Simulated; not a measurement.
Basis sets compared for Ce(fmdH)3 (C₃H₉CeN₆). The state is a doublet with charge 0. Geometry r2SCAN-D4/def2-SVP. The program on 4 threads of Arm Neoverse V1 on a shared host; times are rough, and most runs start from earlier orbitals.

```xyz
19

Ce    0.0084   -0.0008    0.0023
N     1.8237   -1.6552   -0.3718
C     1.3111   -2.0577   -1.5271
N     0.1884   -1.5041   -1.9665
H     2.6810   -2.1360   -0.1166
H     1.8163   -2.8523   -2.1197
H    -0.1281   -1.8744   -2.8572
N     1.1950    1.8364    1.1811
C     1.1259    2.6453    0.1320
N     0.5503    2.2137   -0.9826
H     1.6500    2.2529    1.9876
H     1.5445    3.6745    0.1868
H     0.5405    2.9016   -1.7293
N    -1.2815   -1.0517    1.8474
C    -2.4383   -0.5871    1.3939
N    -2.4521    0.1591    0.2971
H    -1.3690   -1.6110    2.6903
H    -3.3861   -0.8204    1.9277
H    -3.3803    0.4671    0.0247
```

In the def2 sets Ce takes a core potential; there is no spin–orbit coupling. With an open 4f shell the SCF may have ended on a state above the lowest.

```
           level  functions  energy (Eh)  HOMO (eV)  LUMO (eV)  wall time
 PBE-D4/def2-SVP        249    -922.6120      -2.30      -1.64       43 s
PBE0-D4/def2-SVP        249    -922.6135      -5.14       0.48       73 s
```

Problem. Estimate the rows for PBE-D4/def2-TZVP (with forces), PBE0-D4/def2-TZVP.

Solution. 
```json
{"level": "PBE-D4/def2-TZVP (with forces)", "functions": "426", "energy (Eh)": "-923.1198", "HOMO (eV)": "-2.61", "LUMO (eV)": "-1.95", "wall time": "1.9 min"}
{"level": "PBE0-D4/def2-TZVP", "functions": "426", "energy (Eh)": "-923.1163", "HOMO (eV)": "-5.41", "LUMO (eV)": "0.26", "wall time": "2.7 min"}
```
